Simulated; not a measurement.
Reaction (ligand exchange at the Si–N bond): `CN([SiH3])[SiH2]O` + `N[SiH2][SiH2]Cl` → `[SiH3]N[SiH2][SiH2]Cl` + `CN[SiH2]O`

Program: an electronic-structure code. Geometries: PBE0-D4/def2-TZVP. ΔE: electronic, gas phase. CCSD(T)/CBS adds triple-zeta CCSD(T) − MP2 to the extrapolated MP2 energy (def2 sets, frozen cores). DFT in def2-TZVPP. One conformer a species, not always the lowest.

`CN([SiH3])[SiH2]O`:

Z-matrix (Å, degrees):
```
C
N 1 1.461
H 1 1.095 2 111.0
H 1 1.094 2 110.6 3 -118.7
H 1 1.096 2 112.4 3 120.6
Si 2 1.730 1 116.0 3 -47.9
Si 2 1.719 1 119.4 3 139.7
H 6 1.483 2 108.5 1 179.4
H 6 1.490 2 109.8 1 58.6
H 6 1.491 2 111.6 1 -59.9
O 7 1.648 2 116.0 1 84.5
H 7 1.477 2 108.4 1 -158.6
H 7 1.489 2 106.0 1 -36.3
H 11 0.958 7 118.2 2 -75.3
```

`N[SiH2][SiH2]Cl`:

```xyz
10

N     1.341   -0.099   -1.101
Si    0.806    0.000    0.529
Si   -1.514    0.296    0.416
Cl   -2.211   -1.074   -0.980
H     0.833   -0.683   -1.747
H     2.324   -0.083   -1.321
H     1.460    1.170    1.177
H     1.084   -1.187    1.393
H    -1.912    1.644   -0.063
H    -2.212    0.016    1.697
```

`[SiH3]N[SiH2][SiH2]Cl`:

Cartesian coordinates in Å:
```
Si 0.106 1.715 -1.022
N 0.237 0.028 -1.370
Si 0.500 -1.280 -0.275
Si -0.442 -0.813 1.822
Cl -2.333 -0.029 1.536
H 0.266 1.857 0.447
H -1.207 2.270 -1.444
H 1.169 2.503 -1.703
H 0.163 -0.236 -2.342
H -0.149 -2.502 -0.825
H 1.942 -1.609 -0.064
H -0.583 -2.065 2.611
H 0.333 0.162 2.630
```

`CN[SiH2]O`:

```xyz
11

C     1.041   -1.103   -0.418
N     0.778    0.224    0.092
Si   -0.727    0.787    0.661
O    -1.822    1.329   -0.450
H     1.009   -1.164   -1.513
H     0.290   -1.796   -0.028
H     2.018   -1.471   -0.089
H     1.481    0.901   -0.161
H    -0.473    1.978    1.500
H    -1.325   -0.361    1.396
H    -2.270    0.677   -0.991
```

```csv
species,PBE0-D4 energy (Eh)
`CN([SiH3])[SiH2]O`,-752.22153
`N[SiH2][SiH2]Cl`,-1097.21998
`[SiH3]N[SiH2][SiH2]Cl`,-1387.82015
`CN[SiH2]O`,-461.62249
```

(1) Work out ΔE.

Largest T1 diagnostic among the species: 0.011.

## Answers

(1) ΔE = (-1387.82015) + (-461.62249) − (-752.22153) − (-1097.21998) = -0.00113 Eh = -0.03 eV. CCSD(T)/CBS gives -0.02 eV.

In def2-TZVPP, CCSD(T) changes the Hartree–Fock value by +0.04 eV (the triples alone add +0.01 eV) and MP2 changes it by +0.05 eV.

Wall times of runs on species here (10 to 14 atoms): PBE0-D4/def2-TZVPP single point (4 runs), 2.9 to 10 s each on 2 to 4 threads, plus one NVIDIA H100 GPU for one of the runs; PBE0-D4/def2-TZVP relaxation (4 runs), 34 s to 1.9 min each on 2 to 4 threads, plus one NVIDIA H100 GPU for one of the runs; PBE0-D4/def2-TZVP vibrational analysis (3 runs), 2.4 to 4 min each on 2 to 4 threads; CCSD(T)/def2-TZVPP single point (4 runs), 11 s to 10 min each on 2 to 4 threads, plus one NVIDIA H100 GPU for one of the runs. They ran on various AMD EPYC, Arm Neoverse and Intel Xeon processors (where recorded). Some hosts and some GPUs were shared with other jobs. The program was a development build.
